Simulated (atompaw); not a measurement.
## Ranking PAW (atompaw) potentials for americium

All share these settings but for the change named:

* Element: Am (Z = 95)
* Generator: atompaw 4.2.0.5
* Type: PAW
* Functional: LDA (PW92)
* Relativity: scalar-relativistic
* Frozen core: [Xe] 4f14 5d10
* Valence charge: 17
* Reference configuration: 5f7 6s2 6p6 6d0 7s0.5 7p0 (charge +1.5)
* Partial waves: 6s (bound); 7s (bound); 6p (bound); 7p (bound, empty); 6d (bound, empty); 6d channel at 0.45 Ry; 5f (bound); 5f channel at 0.95 Ry
* Local potential: troulliermartins scheme with l = 4 at -0.5 Ry, radius 2.70 bohr
* Core correction: smooth core density matched at 1.65 bohr
* Augmentation charge: sinc compensation charge, radius 3.00 bohr; PAW radius 3.00 bohr; waves and projectors: bloechl

Cutoff: the first of the cutoffs (Ry, on a coarse ladder) from which the occupation-weighted sum of valence levels, in a spherical-Bessel basis at the reference potential, stays within 10 and 1 mRy of its value at 400 Ry; the density cutoff is not measured.

The base gives 35 Ry.

Of 7 variants that were run, those that failed, showed a ghost or another fault, or gave nearly equal values are left out.

A variant can come out equal or close to the base.

(1) Rank these variants from softest to hardest (loose cutoff).
A. wave 5f channel at 0.95 Ry becomes 5f channel at 0.3 Ry
B. all radii scaled by about 0.81 (s 1.98, p 2.14, d 2.44, f 1.50 bohr); local potential troulliermartins scheme with l = 4 at -0.5 Ry, radius 2.18 bohr; augmentation sinc compensation charge, radius 2.44 bohr; PAW radius 2.44 bohr; waves and projectors: bloechl; core correction smooth core density matched at 1.34 bohr
C. reference 5f7 6s2 6p6 6d0 7s1.75 7p0

## Answers

(1) C (30 Ry), A (35 Ry), B (50 Ry).

Cost: 4 timed runs behind this needed 9.3 to 10 s of wall time each, on one thread (processor not recorded).
